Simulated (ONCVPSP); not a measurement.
**Configuration tests for radium (Ra) (ONCV)**

Ra (Z = 88), optimised norm-conserving Vanderbilt (ONCV), made with ONCVPSP 4.0.1 (PBEsol, fully relativistic). Core [Xe] 4f14 5d10, reference 6s2 6p6 7s1 (charge +1). Waves: 6s+7s: rc 3.10 bohr, ncon 5, nbas 8, qcut 4.9 1/bohr, 2 projectors; 6p: rc 2.90 bohr, ncon 4, nbas 8, qcut 3.7 1/bohr, 2 projectors, debl 2.9 Ha; d scattering state at 0.21 Ha: rc 2.60 bohr, ncon 4, nbas 9, qcut 4.4 1/bohr, 2 projectors, debl 3.1 Ha. Local part: polynomial inside 2.05 bohr (lpopt 5, dvloc0 0 Ha). Core correction: Teter function, fcfact 1.75, rcfact 1.4.

Open shells are filled in proportion to 2j + 1.

In the d channel the program set the typed energies aside and used 0.050, 3.150 Ha (j = l + 1/2; the other j can differ).

Energies are relative to the spin-unpolarised reference configuration 6s2 6p6 7s1; without spin polarisation the order of configurations can differ from experiment.

```
valence configuration  charge  ΔE all-electron (eV)  error AE − PS (meV)
          6s2 6p6 7s2       0                -5.469                 -0.2
        6s2 6p6 7s1.5    +0.5                -3.285                 -0.1
```

Task: What are ΔE and the potential's error for 6s2 6p6 7s1 7p1?

Result: ΔE = -3.138 eV all-electron; the error (AE − PS) is +6.4 meV.

Task: What are ΔE and the potential's error for 6s2 6p6 7s0?

Result: ΔE = 10.061 eV all-electron; the error (AE − PS) is -0.2 meV.

Note: no bound ghost flagged; GHOST(+) flagged for s at 55.8 eV, p3/2 at 106.2 eV.

Run time: the ONCVPSP run behind this took 8.8 s of wall time on one thread (processor not recorded).
